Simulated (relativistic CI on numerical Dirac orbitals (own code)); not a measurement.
# Slater and spin-orbit integrals, Fm⁴²⁺

Calculated at this level of theory: Dirac-Coulomb-Breit CI, orbitals from a KLI potential per configuration, model QED, unscaled Slater integrals (own radial code, finite nucleus).

Slater integrals F^k, G^k are unscaled and averaged over j, outside the closed core [Ar] 3d10; ζ comes from projecting the Hamiltonian with its Breit term on Σ l·s of the shell.

- 4s2 4p6 4d10 4f12: F^2(4f,4f) = 367890, F^4(4f,4f) = 240080, F^6(4f,4f) = 175660, ζ(4f) = 45652 cm⁻¹; <r>(4f) = 0.2858, <r^2>(4f) = 0.09348 (bohr units).
- 4s2 4p6 4d9 4f13: ζ(4d) = 229770, F^2(4d,4f) = 331250, F^4(4d,4f) = 215080, G^1(4d,4f) = 344400, G^3(4d,4f) = 235450, G^5(4d,4f) = 172340, ζ(4f) = 45373 cm⁻¹; <r>(4d) = 0.3026, <r^2>(4d) = 0.105, <r>(4f) = 0.2862, <r^2>(4f) = 0.0937 (bohr units).
- 4s2 4p6 4d10 4f11 5s: F^2(4f,4f) = 370330, F^4(4f,4f) = 241780, F^6(4f,4f) = 176930, ζ(4f) = 46330, G^3(4f,5s) = 52011 cm⁻¹; <r>(4f) = 0.2843, <r^2>(4f) = 0.09241, <r>(5s) = 0.5051, <r^2>(5s) = 0.2849 (bohr units).

Averages of the first 10 configurations, taken without configuration mixing, which lowers the lowest level and can move excited configurations by several eV; other configurations of the list can lie among them:

| Configuration | Parity | States | Average energy above the lowest level (eV) |
| --- | --- | --- | --- |
| 4s2 4p6 4d10 4f12 | even | 91 | 20.9 |
| 4s2 4p6 4d9 4f13 | odd | 140 | 460.7 |
| 4s2 4p6 4d10 4f11 5s | odd | 728 | 333.3 |
| 4s2 4p6 4d8 4f14 | even | 45 | 903.9 |
| 4s2 4p6 4d10 4f10 5s2 | even | 1001 | 660.8 |
| 4s2 4p6 4d10 4f11 5p | even | 2184 | 513.6 |
| 4s2 4p5 4d10 4f13 | even | 84 | 943.0 |
| 4s2 4p6 4d10 4f10 5s 5p | odd | 12012 | 837.1 |
| 4s2 4p6 4d9 4f12 5s | even | 1820 | 769.7 |
| 4s2 4p4 4d10 4f14 | even | 15 | 1866.1 |

Time and hardware: the run behind this took 3.4 s (wall time) on one thread (processor not recorded).
